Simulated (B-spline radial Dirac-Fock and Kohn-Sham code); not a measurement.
# Core and valence levels of Pr⁵⁺

System: the Pr⁵⁺ ion in the configuration [Kr] 4d10 5s2 5p6, inside a Watson sphere of charge -5 and radius 2.7 Å (a model of the Madelung potential; inside it an electron's potential energy is raised by 26.7 eV); nuclear rms radius 4.8919 fm (A = 141).

Calculated with a B-spline atomic structure program, using ΔSCF Dirac-Fock with Breit, self-energy and vacuum polarisation, finite nucleus, configuration average. Correlation energy is missing from these numbers. Energies are counted from the vacuum level.

All terms are in eV, carry their sign (relaxation lowers the binding energy) and add up to the binding energy; ⟨r⟩ is the mean radius of the orbital in the initial state.

```
  subshell  −ε (Koopmans)  relaxation    Gaunt  retardation     QED  binding energy  ⟨r⟩ (bohr)
    K (1s)        42276.9      -68.69  -119.15        10.09  -56.00         42043.1       0.024
   L1 (2s)         6952.7      -35.77   -11.67         0.74   -7.35          6898.6       0.102
L2 (2p1/2)         6555.9      -39.72   -20.56         2.29    0.41          6498.4       0.086
L3 (2p3/2)         6072.4      -37.93   -14.63         2.83   -0.42          6022.2       0.092
   M1 (3s)         1589.2      -14.80    -1.76         0.07   -1.57          1571.1       0.271
M2 (3p1/2)         1419.8      -15.48    -3.33         0.33    0.08          1401.4       0.261
M3 (3p3/2)         1321.8      -14.76    -2.18         0.46   -0.08          1305.3       0.273
M4 (3d3/2)         1029.8      -16.69    -1.11         0.06    0.16          1012.2       0.245
M5 (3d5/2)         1009.0      -16.40    -0.62         0.07    0.10           992.2       0.248
   N1 (4s)          375.5       -4.74    -0.29         0.01   -0.35           370.2       0.617
N2 (4p1/2)          309.3       -4.61    -0.60         0.06    0.03           304.1       0.633
N3 (4p3/2)          287.4       -4.33    -0.35         0.09    0.00           282.9       0.658
N4 (4d3/2)          175.9       -4.07    -0.07         0.00    0.04           171.8       0.705
N5 (4d5/2)          172.0       -3.97     0.02         0.00    0.03           168.1       0.714
   O1 (5s)          82.21       -0.62    -0.05         0.00   -0.07           81.47       1.403
O2 (5p1/2)          59.47       -0.59    -0.10         0.01    0.01           58.81       1.517
O3 (5p3/2)          55.41       -0.53    -0.05         0.01    0.00           54.85       1.573
```

For the deepest level, K (1s), the Breit terms make up -0.259 % of the binding energy, QED -0.133 % and orbital relaxation -0.163 %.

Spin-orbit splittings: 2p 476.1 eV, 3p 96.13 eV, 3d 20.05 eV, 4p 21.29 eV, 4d 3.77 eV, 5p 3.96 eV.
